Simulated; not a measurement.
Task: Calculated with a radial shooting solver on a logarithmic mesh with Libxc functionals: non-relativistic Kohn-Sham, exchange-only LDA, spin-polarised, spherical densities, point nucleus; open shells are filled with parallel spins first (spin-orbit coupling, left out, can overturn this in heavy ions). Response by self-consistent Sternheimer equations with the Hartree and adiabatic exchange-only LDA kernel. For heavy and open-shell atoms this level of theory can miss by tens of per cent. Estimate the static dipole polarisabilities of At7+ ([Xe] 4f14 5d10) and Tl3+ ([Xe] 4f14 5d10) and the C6 coefficients of the three pairs.

Result: alpha = 1.740 and 4.968 bohr^3; C6 = 6.906 (At7+-At7+), 13.54 (At7+-Tl3+), 28.62 (Tl3+-Tl3+) hartree bohr^6.

Two timed runs behind this took 1.2 s of wall time each, on one thread (processor not recorded).
